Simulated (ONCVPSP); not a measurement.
**Scattering properties, ONCV potential for thorium**

```
Element                 : thorium
Generator               : ONCVPSP 4.0.1
Type                    : optimised norm-conserving Vanderbilt (ONCV)
Functional              : LDA (Perdew-Zunger)
Relativity              : fully relativistic
Frozen core             : [Xe] 4f14 5d10
Valence charge          : 12
Reference configuration : 6s2 6p6 6d2 7s2
Partial waves           : 6s+7s: rc 2.36 bohr, ncon 4, nbas 9, qcut 3.5 1/bohr, 3 projectors, debl 2.8 Ha; 6p: rc 2.00 bohr, ncon 4, nbas 8, qcut 3.6 1/bohr, 3 projectors, debl 0.5 Ha; 6d: rc 4.00 bohr, ncon 3, nbas 8, qcut 4.5 1/bohr, 2 projectors, debl 3.1 Ha; f scattering state at 0.19 Ha: rc 3.20 bohr, ncon 4, nbas 8, qcut 3.5 1/bohr, 1 projector
Local potential         : polynomial inside 1.60 bohr (lpopt 3, dvloc0 0 Ha)
Core correction         : Teter function, fcfact 3, rcfact 1.5
```

Open shells are filled in proportion to 2j + 1.

In the p channel the program set the typed energies aside and used -0.788, 0.250, 0.750 Ha (j = l + 1/2; the other j can differ). In the f channel the program set the typed energies aside and used -0.131 Ha (j = l + 1/2; the other j can differ).

The phase is arctan(r·R′/R) of the radial function R(r), unwrapped; energies in Ha, scanned from -3 to 5 Ha. A pole is an energy at which the radial function vanishes at the test radius. The pseudo phase is shifted by a multiple of π to meet the all-electron one at the reference energy, and phase errors are pseudo minus all-electron; the curves can meet again beyond the range given. Levels narrower than the energy grid can be missing from the lists of poles.

| channel | radius (bohr) | reference energy (Ha) | poles, all-electron | poles, pseudo | unbroken range about the reference energy with phases within 0.05 rad | phase error 1 Ha above the reference energy (rad) |
| --- | --- | --- | --- | --- | --- | --- |
| s | 2.40 | -0.17 | -1.42, 3.53 | -1.42, 3.53, 4.61 | below 4.5 | -0.000 |
| p3/2 | 2.03 | -0.79 | 0.85 | 0.85 | below 3.6 | +0.000 |
| p1/2 | 2.03 | -1.08 | 0.05 | 0.05 | the whole range | +0.000 |
| d5/2 | 4.06 | -0.11 | 0.04, 1.51, 3.85 | 0.04, 1.47, 3.76 | below 0.4 | -0.024 |
| d3/2 | 4.06 | -0.13 | 0.00, 1.45, 3.76 | 0.00, 1.42, 3.71 | below 0.4 | -0.016 |
| f7/2 | 3.25 | -0.13 | -0.08, 1.66, 4.52 | -0.07, 2.31, 4.48 | -0.2 to 0.1 | +0.978 |
| f5/2 | 3.25 | -0.13 | -0.11, 1.64, 4.48 | -0.10, 2.33, 4.48 | -0.2 to 0.0 | +0.931 |

Note: ghosts flagged at negative energy: p3/2 at -970.2 eV; GHOST(+) flagged for s at 123.6 eV, p3/2 at 141.4 eV. A true bound ghost makes a file unfit for plane-wave use.

Phases in the s channel:

| E (Ha) | all-electron | pseudo |
| --- | --- | --- |
| -2.98 | 1.261 | 1.261 |
| -2.54 | 1.144 | 1.144 |
| -2.10 | 0.546 | 0.546 |
| -1.66 | -1.380 | -1.380 |
| -1.22 | -1.657 | -1.657 |
| -0.78 | -1.783 | -1.783 |
| -0.34 | -1.920 | -1.920 |
| 0.10 | -2.184 | -2.184 |
| 0.54 | -2.969 | -2.969 |
| 0.98 | -4.014 | -4.014 |
| 1.42 | -4.375 | -4.375 |
| 1.86 | -4.519 | -4.519 |
| 2.30 | -4.596 | -4.596 |
| 2.74 | -4.647 | -4.647 |
| 3.18 | -4.686 | -4.686 |
| 3.62 | -4.718 | -4.719 |
| 4.06 | -4.749 | -4.752 |
| 4.50 | -4.782 | -4.846 |
| 4.94 | -4.822 | -7.942 |

The ONCVPSP run behind this took 7.5 s of wall time on one thread (processor not recorded).
